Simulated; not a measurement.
A geometry optimisation was started from the structure below. [H3Si2]+ (intended: bonds Si1–Si2, Si1–H3, Si2–H4, Si2–H5), torsions set: H3-Si1-Si2-H4 = 90 deg.

```xyz
5

Si     1.3393    -1.0659     0.1340
Si    -0.6961     0.0003    -0.0784
H      2.2450     0.0081    -0.3956
H     -1.9180     0.3469    -0.8382
H     -0.9700     0.7106     1.1782
```
Charge +1, spin multiplicity 1.

Level of theory: PBE/def2-TZVP, restricted.

After 17 energy evaluations the energy has fallen by 58.4 kJ/mol and it rearranges. Against the intended bonding: Newly counted as bonds: Si2–H3 (2.96 → 1.73 Å). The end point (Cs): minimum.

Final geometry:
```xyz
5

Si     1.3737    -1.3721     0.0564
Si    -0.4993    -0.0492     0.1311
H      1.1185     0.3118    -0.3496
H     -1.2776     0.2244    -1.1146
H     -0.7152     0.8852     1.2767
```

Bonds are judged by distance (1.2 times the sum of covalent radii, 1.32 for bridging hydrogen, 1.5 where pieces are held stiffly; atoms across a flat four-ring of two O, N, S or halogen bridges, and doubly bridged s-block atoms, are not joined).
